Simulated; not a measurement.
The same substitution along the group F, Cl, Br.

Gas-phase electronic energies from the program, PBE0-D4/def2-TZVP geometries. CCSD(T)/CBS adds triple-zeta CCSD(T) − MP2 to the extrapolated MP2 energy (def2 sets, frozen cores). This one scheme is used for every species. DFT in def2-TZVPP. B3LYP here is the variant with VWN-RPA as its local correlation; programs differ in this. For Br outer-core shells are correlated without core-valence functions, which leaves a few kJ/mol of doubt a bond. Scalar relativity is left out up to krypton. Each species was taken in one conformer, which may not be the lowest.

```csv
reaction,CCSD(T)/CBS(def2) (kJ/mol)
`CO[Si](C)(N)F` + `N[SiH3]` → `CN[SiH3]` + `CO[SiH](N)F`,93
`CO[Si](C)(N)Cl` + `N[SiH3]` → `CN[SiH3]` + `CO[SiH](N)Cl`,97
`CO[Si](C)(N)Br` + `N[SiH3]` → `CN[SiH3]` + `CO[SiH](N)Br`,?
```

Problem. Fill in the missing values. (Estimate.)

Solution. The calculation gave: `CO[Si](C)(N)Br` + `N[SiH3]` → `CN[SiH3]` + `CO[SiH](N)Br`: +97.7 kJ/mol.

Largest T1 diagnostic: 0.011, for `CO[SiH](N)F`.

Wall-clock times of runs on species here: PBE0-D4/def2-TZVP vibrational analysis (4 runs), 15 s to 2.8 min each. They ran on 2 to 4 threads of Arm Neoverse V1 or Arm Neoverse V2 (where recorded). Some shared hosts; development build.
